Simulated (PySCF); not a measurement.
# C3H10AlNS: core ionisation energies

Species: C3H10AlNS.
Numbering: `[H]/[N:6]=[CH:5]\[AlH2-:4][S+:2]([CH3:1])[CH3:3]`

Method: delta-SCF UKS SCAN, pcX-2 on the ionised atom, pcseg-1 elsewhere, spin-free X2C in PySCF 2.14.0. Each binding energy is the total energy of the core-ionised species, with the hole localised on one atom, minus that of the ground state; both are solved self-consistently, so orbital relaxation is included.

**Question.** What binding energy does each computed site have?

**Answer.** 
| atom(s) | environment | level | binding energy (eV) | above the level's lowest (eV) | count |
| --- | --- | --- | --- | --- | --- |
| C1/C3 | S-methyl carbon | C 1s | 291.98 | +1.49 | 2 |
| S2 | sulfur bonded to Al and 2 C | S 1s | 2478.44 | 0.00 | 1 |
| Al4 | aluminium bonded to C, S and 2 H | Al 1s | 1565.55 | 0.00 | 1 |
| C5 | C=N carbon | C 1s | 290.49 | 0.00 | 1 |
| N6 | C=N nitrogen | N 1s | 404.16 | 0.00 | 1 |

The listed C 1s values span 1.49 eV, from C5 (bonded to N (double bond), H and Al) to C1/C3 (bonded to S and 3 H).

**Question.** Give the binding energy of S 1s of S2 in hartree and in kJ/mol.

**Answer.** 2478.44 eV = 91.0810 Eh = 239133 kJ/mol.

**Question.** Which photon wavelength matches the S 1s of S2 threshold?

**Answer.** λ = hc/E = 12398.42 eV Å / 2478.44 eV = 5.003 Å.

One atom of each set of topologically equivalent atoms was ionised and stands for the set; in this conformer not all members are related by symmetry, and their own values weren't computed. Not every level is listed. Spin contamination (⟨S²⟩ against 0.75 for a pure doublet) is marked for C 1s of C5 (0.88), which makes this value less certain. Isolated species at its PBE0-D3(BJ)/def2-SVP geometry (one conformer only).

Conformer computed: `[H]/[N:6]=[CH:5]\[AlH2-:4][S+:2]([CH3:1])[CH3:3]`: C1–S2–Al4–C5 51°, S2–Al4–C5–N6 -86°.

The PySCF run behind this (16 atoms in its input) took 63 s (wall time) on one thread of Arm Neoverse V1, with a peak memory of 0.71 GiB. The host was shared with other jobs.
